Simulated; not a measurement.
Consider the ligand exchange at the Al–O bond: `[CH3][AlH][O][SiH2]C` + `NBO` → `[CH3][AlH][O]BN` + `C[SiH2]O`.

Gas-phase electronic energies from the program, PBE0-D4/def2-TZVP geometries. CBS: MP2 limit from def2 TZ/QZ plus the TZ coupled-cluster correction, frozen cores. This one scheme is used for every species. Functionals use def2-TZVPP. B3LYP here is the variant with VWN-RPA as its local correlation; programs differ in this. Each species was taken in one conformer, which may not be the lowest.

(1) Is it downhill or uphill in electronic energy at CCSD(T)/CBS, and by how much? (Estimate.)

(2) What do these levels give: ωB97M-V, B3LYP, HF/def2-TZVPP, SCS-MP2/def2-TZVPP, CCSD/def2-TZVPP, HF/def2-QZVPP? (Best estimate.)

Largest T1 diagnostic among the species: 0.012.

Results:

(1) Computed: Uphill: ΔE = +0.23 eV.

(2) The program gave: ωB97M-V 0.23, B3LYP 0.20, HF/def2-TZVPP 0.23, SCS-MP2/def2-TZVPP 0.24, CCSD/def2-TZVPP 0.24, HF/def2-QZVPP 0.24 eV.

The D4 term adds +0.03 eV with B3LYP and +0.02 eV with PBE0; it sums over pairs of atoms, weighted by their polarisabilities, and B3LYP, whose exchange is more repulsive, gets the larger term.

Wall times of runs on species here (7 to 14 atoms): PBE0-D4/def2-TZVPP single point (4 runs), 1.4 to 2.9 s each; CCSD(T)/def2-TZVPP single point (4 runs), 18 s to 3 min each. They ran on 2 to 4 threads of AMD EPYC 9R45 or Arm Neoverse V1 (where recorded). Some hosts were shared, and the program was a development build.
